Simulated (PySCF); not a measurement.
Isotope clusters of molecular radical cations, worked from isotope masses and abundances (centroid m/z, relative intensity):

1. 147.0082 (100.0), 148.0112 (5.9), 149.0053 (32.5), 150.0083 (1.9)
2. 214.9656 (100.0), 215.9653 (27.0), 216.9627 (51.7), 217.9623 (12.5), 218.9599 (7.7), 219.9593 (1.4), 220.9569 (0.5)
3. 141.0158 (100.0), 142.0172 (10.9), 143.0134 (3.8)
4. 164.0142 (100.0), 165.0149 (15.5), 166.0111 (12.3), 167.0118 (1.4), 168.0083 (0.5)

Lines and terms under 0.3 % are left out. Candidates, as SMILES:
A. `N#C[C@@H]1OCOC[C@@H]1Cl`
B. `[SiH3]C([SiH3])[SiH2]N([SiH3])[SiH2]Cl`
C. `O=C(CC[SiH3])C[SiH2]S`
D. `[SiH3]c1cpc(nc1)C`

Question: Match clusters and compounds, and give each formula.

Answer: 
1 = A, C5H6ClNO2, monoisotopic mass of the neutral 147.0087 u; relative to that species, one 13C gives 5.4 % at +1, one 15N gives 0.4 % at +1, one 37Cl gives 32.0 % at +2 and one 18O gives 0.4 % at +2.
2 = B, CH14ClNSi5, monoisotopic mass of the neutral 214.9661 u; relative to that species, one 29Si gives 25.4 % at +1, one 13C gives 1.1 % at +1, one 15N gives 0.4 % at +1, one 37Cl gives 32.0 % at +2 and one 30Si gives 16.7 % at +2.
3 = D, C5H8NPSi, monoisotopic mass of the neutral 141.0164 u; relative to that species, one 13C gives 5.4 % at +1, one 29Si gives 5.1 % at +1, one 15N gives 0.4 % at +1 and one 30Si gives 3.3 % at +2.
4 = C, C4H12OSSi2, monoisotopic mass of the neutral 164.0147 u; relative to that species, one 29Si gives 10.2 % at +1, one 13C gives 4.3 % at +1, one 33S gives 0.8 % at +1, one 30Si gives 6.7 % at +2 and one 34S gives 4.5 % at +2.

Question: Weight all lines of cluster 4 by their intensities. What mean results?

Answer: 164.374 u over all lines, faint ones too (the ion lacks one electron, 0.0005 u); standard atomic weights give 164.369 g/mol for C4H12OSSi2.

Question: Give the exact less the nominal mass of each, in mDa.

Answer: C5H6ClNO2 +8.7, CH14ClNSi5 -33.9, C4H12OSSi2 +14.7, C5H8NPSi +16.4 (neutral, monoisotopic).

Abundances used (%; other tables differ somewhat): 14N 99.632, 15N 0.368; 12C 98.93, 13C 1.07; 16O 99.757, 17O 0.038, 18O 0.205; 35Cl 75.78, 37Cl 24.22; 1H 99.9885, 2H 0.0115; 28Si 92.2297, 29Si 4.6832, 30Si 3.0872; 32S 94.93, 33S 0.76, 34S 4.29, 36S 0.02.

A cluster can't tell isomers apart.

Masses and patterns are calculated from tabulated isotope masses and abundances.

Time and hardware: 4 timed runs behind this (inputs of 15 to 22 atoms) took 26 to 88 s of wall time each, on one thread of various AMD EPYC, Arm Neoverse and Intel Xeon processors. The hosts were shared, so the times are rough.
